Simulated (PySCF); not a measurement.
Ranking problems on computed properties.

Species are written as SMILES; each is one conformer at its optimised geometry, gas phase (atoms past krypton carry core potentials, spin–orbit coupling is left out). Electronic properties by PySCF.

The conformers computed, where there is a choice (atom-mapped SMILES and torsion angles):
- `[CH2:1]=[CH:2][SiH2:3][CH2:4][GeH2:5][F:6]`: C1–C2–Si3–C4 112°, C2–Si3–C4–Ge5 55°, Si3–C4–Ge5–F6 8°
- `[CH3:1][CH2:2][CH2:3][CH2:4][CH2:5][NH:6][GeH3:7]`: C1–C2–C3–C4 180°, C2–C3–C4–C5 180°, C3–C4–C5–N6 -179°, C4–C5–N6–Ge7 162°
- `[CH2:1]=[CH:2][N:3]=[C:4]=[O:5]`: C1–C2–N3–C4 1°
- `[CH3:1][O:2][C:3](=[O:4])[CH2:5][C:6]#[C:7][C@H:8]([CH3:9])[F:10]`: C1–O2–C3–O4 0°, O2–C3–C5–C6 -38°
- `[CH3:1][CH2:2][CH2:3][CH2:4][C:5]([F:6])=[C:7]([F:8])[F:9]`: C1–C2–C3–C4 -179°, C2–C3–C4–C5 176°, C3–C4–C5–F6 -64°
- `[CH3:1][CH:2]([CH3:3])[CH2:4][N:5]([CH3:6])[GeH3:7]`: C1–C2–C4–N5 60°, C2–C4–N5–C6 -165°
- `[CH3:1][S:2][GaH2-:3][AsH3+:4]`: C1–S2–Ga3–As4 -85°
- `[CH2:1]=[C:2]([F:3])[CH2:4]/[CH:5]=[CH:6]\[C:7]#[N:8]`: C1–C2–C4–C5 120°, C2–C4–C5–C6 -129°

(1) Rank by lowest singlet excitation, highest first (TDDFT PBE0/def2-SVPD at PBE0-D3(BJ)/def2-SVP geometries).
A. `CCCCC(=C(F)F)F`
B. `CCCCC[NH][GeH3]`
C. `CC(C)C[N](C)[GeH3]`
D. `COC(=O)CC#C[C@H](C)F`
E. `C[O][Zr]([NH2])([NH2])[O]C`
F. `O=C=NC=C`
G. `C=C[SiH2][CH2][GeH2][F]`
H. `c1ccc2sccc2c1`

(2) Rank by electronic spatial extent ⟨r²⟩ about the centre of nuclear charge, highest first (PBE0/def2-SVPD at PBE0-D3(BJ)/def2-SVP geometries).
A. `C[S][GaH2-][AsH3+]`
B. `c12ccccc2scc1`
C. `C=C[SiH2][CH2][GeH2][F]`
D. `C=CN=C=O`

(3) By how much do the two ends of that ranking differ?

(4) Rank by HOMO energy, lowest first (PBE0/def2-SVPD at PBE0-D3(BJ)/def2-SVP geometries).
A. `C[O][Zr]([NH2])([NH2])[O]C`
B. `C=C[SiH2][CH2][GeH2][F]`
C. `COC(=O)CC#C[C@H](C)F`
D. `c1ccc2c(ccs2)c1`
E. `C=CN=C=O`
F. `CC(C)C[N](C)[GeH3]`

(5) Rank by lowest triplet excitation (Tamm–Dancoff), highest first (TDA PBE0/def2-SVPD at PBE0-D3(BJ)/def2-SVP geometries).
A. `CCCCC[NH][GeH3]`
B. `CC(C)C[N](C)[GeH3]`
C. `C=C[SiH2][CH2][GeH2][F]`
D. `C=CN=C=O`

(6) Rank by static isotropic polarisability, lowest first (PBE0/def2-SVPD at PBE0-D3(BJ)/def2-SVP geometries).
A. `C[O][Zr]([NH2])([NH2])[O]C`
B. `CCCCC[NH][GeH3]`
C. `[GeH3][N](C)CC(C)C`
D. `C=C[SiH2][CH2][GeH2][F]`
E. `CCCCC(F)=C(F)F`

(7) By how much do the two ends of that ranking differ?

(8) Rank by HOMO–LUMO gap, highest first (PBE0/def2-SVPD at PBE0-D3(BJ)/def2-SVP geometries).
A. `C=C[SiH2][CH2][GeH2][F]`
B. `CCCCC[NH][GeH3]`
C. `FC(C/C=C\C#N)=C`
D. `CCCCC(F)=C(F)F`
E. `c1ccc2sccc2c1`
F. `C[S][GaH2-][AsH3+]`
G. `COC(=O)CC#C[C@H](C)F`
H. `CC(C)C[N](C)[GeH3]`

Results:

(1) G (6.56 eV), A (6.44 eV), F (6.09 eV), D (5.81 eV), B (5.61 eV), C (5.43 eV), E (5.19 eV), H (4.70 eV).

(2) C (1338 bohr²), A (1249 bohr²), B (1212 bohr²), D (458 bohr²).

(3) By 880 bohr², between `C=C[SiH2][CH2][GeH2][F]` and `C=CN=C=O`.

(4) B (-7.90 eV), C (-7.69 eV), E (-7.38 eV), A (-6.71 eV), D (-6.40 eV), F (-6.17 eV).

(5) A (5.31 eV), B (5.17 eV), C (4.17 eV), D (3.71 eV).

(6) E (77.5 au), D (93.8 au), A (98.3 au), C (103.1 au), B (105.0 au).

(7) By 27.5 au, between `CCCCC[NH][GeH3]` and `CCCCC(F)=C(F)F`.

(8) D (7.64 eV), G (7.53 eV), A (7.38 eV), B (6.94 eV), H (6.51 eV), C (6.13 eV), F (5.97 eV), E (5.49 eV).

Cost: 10 timed runs behind this (TDDFT PBE0/def2-SVPD; inputs of 8 to 22 atoms) took 16 s to 12 min of wall time each (median 2.5 min), on one thread of various AMD EPYC, Arm Neoverse and Intel Xeon processors (where recorded). Some hosts were shared, so the times are rough.
